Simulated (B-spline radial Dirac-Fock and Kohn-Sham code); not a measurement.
## Scattering functions of Bh⁷⁺

System: bohrium as Bh⁷⁺, configuration [Rn] 5f14 (predicted ground configuration).

Input file task.json (cfg lists n, l and occupation; rrms is the nuclear radius in fm):

```json
{"items": [{
  "Z": 107,
  "q": 7,
  "cfg": [[1, 0, 2], [2, 0, 2], [2, 1, 6], [3, 0, 2], [3, 1, 6], [3, 2, 10], [4, 0, 2], [4, 1, 6], [4, 2, 10], [4, 3, 14], [5, 0, 2], [5, 1, 6], [5, 2, 10], [5, 3, 14], [6, 0, 2], [6, 1, 6]],
  "A": 270,
  "rrms": 5.9733,
  "do": ["scatter"],
  "s": [0.0, 0.09, 0.11, 0.14, 0.16, 0.2, 0.24, 0.28, 0.34, 0.41, 0.49, 0.6, 0.72, 0.86, 1.04, 1.25, 1.5, 1.8, 2.17, 2.61, 3.14, 3.78, 4.55],
  "pz": [0, 0.1, 0.2, 0.3, 0.4, 0.5, 0.6, 0.8, 1.0, 1.2, 1.4, 1.6, 1.8, 2.0, 2.5, 3.0, 4.0, 5.0, 7.0, 10.0, 15.0, 20.0, 30.0, 40.0, 60.0, 100.0],
  "hv_scatter": [5000, 8047.8, 17479.3, 30000, 50000, 100000, 200000, 1000000]
}]}
```

Launch: `python xray_run.py task.json out`

These are calculated numbers from a radial finite-basis atomic code; the model is relativistic Hartree-Fock (Dirac-Fock) wave functions, averaged over the configuration. f₀ is the Fourier transform of the spherical electron density, S the Waller-Hartree incoherent function, and s = sin θ/λ. The electron scattering factor follows from the Mott-Bethe formula f_e = 0.023934 Å⁻¹·(Z − f₀)/s².

```
s (Å⁻¹)       f₀       S  f_e (Å)
      0  100.000   0.000        –
   0.09   97.990   1.922   26.622
   0.11   97.036   2.777   19.709
   0.14   95.310   4.237   14.275
   0.16   93.986   5.289   12.167
    0.2   91.000   7.475    9.574
   0.24   87.682   9.661    8.027
   0.28   84.171  11.780    6.969
   0.34   78.802  14.811    5.838
   0.41   72.751  18.180    4.876
   0.49   66.466  21.849    4.041
    0.6   59.157  26.522    3.181
   0.72   52.783  31.158    2.503
   0.86   46.943  36.107    1.943
   1.04   41.151  41.805    1.457
   1.25   35.932  47.654    1.089
    1.5   30.942  53.614    0.809
    1.8   25.940  59.162    0.599
   2.17   20.962  64.216    0.437
   2.61   16.845  69.066    0.317
   3.14   13.979  74.098    0.226
   3.78   11.915  79.027    0.159
   4.55    9.844  83.291    0.112
```

f₀ starts at the number of electrons, 100, and has fallen to half at s ≈ 0.79 Å⁻¹. The sum of ⟨r²⟩ over the electrons is 34.55 bohr². For an ion f_e diverges as s goes to zero, because of the net charge.
